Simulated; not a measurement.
Values are calculated unless marked as measured or tabulated.
Neutral darmstadtium, configuration [Rn] 5f14 6d9 7s1 (a chosen configuration; the ground configuration is not known). Level of theory: scalar-relativistic Kohn-Sham, BLYP, spin-unpolarised, spherical densities, finite nucleus; Fermi nuclear charge, rms radius 6.05 fm (estimated from 0.836 A^(1/3) + 0.57 fm) (a radial shooting solver on a logarithmic mesh with Libxc functionals).

Radial electron density D(r) = 4 pi r^2 rho(r):

| r (bohr) | D(r) (e/bohr) |
|---|---|
| 0.0004582 | 26.21 |
| 0.0005377 | 31.47 |
| 0.000626 | 37.27 |
| 0.0007346 | 44.32 |
| 0.0008552 | 51.99 |
| 0.001004 | 61.13 |
| 0.001168 | 70.86 |
| 0.001371 | 82.16 |
| 0.001596 | 93.81 |
| 0.001873 | 106.8 |
| 0.002198 | 120.2 |
| 0.002559 | 132.9 |
| 0.003003 | 145.6 |
| 0.003496 | 156.2 |
| 0.004102 | 165.0 |
| 0.004776 | 170.3 |
| 0.005604 | 172.1 |
| 0.006524 | 170.0 |
| 0.007656 | 164.2 |
| 0.008985 | 156.2 |
| 0.01046 | 148.9 |
| 0.01227 | 144.6 |
| 0.01429 | 146.8 |
| 0.01677 | 157.8 |
| 0.01952 | 176.1 |
| 0.02291 | 199.6 |
| 0.02667 | 219.2 |
| 0.0313 | 229.2 |
| 0.03673 | 223.4 |
| 0.04276 | 206.2 |
| 0.05018 | 187.1 |
| 0.05841 | 181.4 |
| 0.06855 | 194.6 |
| 0.0798 | 216.5 |
| 0.09365 | 227.9 |
| 0.109 | 213.4 |
| 0.1279 | 179.7 |
| 0.1501 | 155.4 |
| 0.1748 | 158.1 |
| 0.2051 | 174.1 |
| 0.2388 | 171.5 |
| 0.2802 | 138.0 |
| 0.3262 | 97.02 |
| 0.3828 | 72.56 |
| 0.4457 | 70.29 |
| 0.523 | 71.96 |
| 0.6137 | 64.01 |
| 0.7145 | 49.88 |
| 0.8384 | 36.09 |
| 0.9761 | 27.00 |
| 1.145 | 20.34 |
| 1.333 | 15.24 |
| 1.565 | 10.77 |
| 1.822 | 7.451 |
| 2.138 | 4.879 |
| 2.509 | 3.045 |
| 2.921 | 1.818 |
| 3.427 | 0.9573 |
| 3.99 | 0.4634 |
| 4.682 | 0.1866 |
| 5.451 | 0.06670 |
| 6.397 | 0.01843 |
| 7.447 | 0.004380 |
| 8.739 | 0.0007496 |

D(r) has 5 maxima, at r = 0.00556, 0.0321, 0.0929, 0.219, 0.507 bohr, and minima at 0.0127, 0.0570, 0.159, 0.421 bohr, inside which lie 1.78, 10.56, 30.27, 62.91 electrons.

Cost: the run behind this needed 0.25 s of wall time on one thread (processor not recorded).
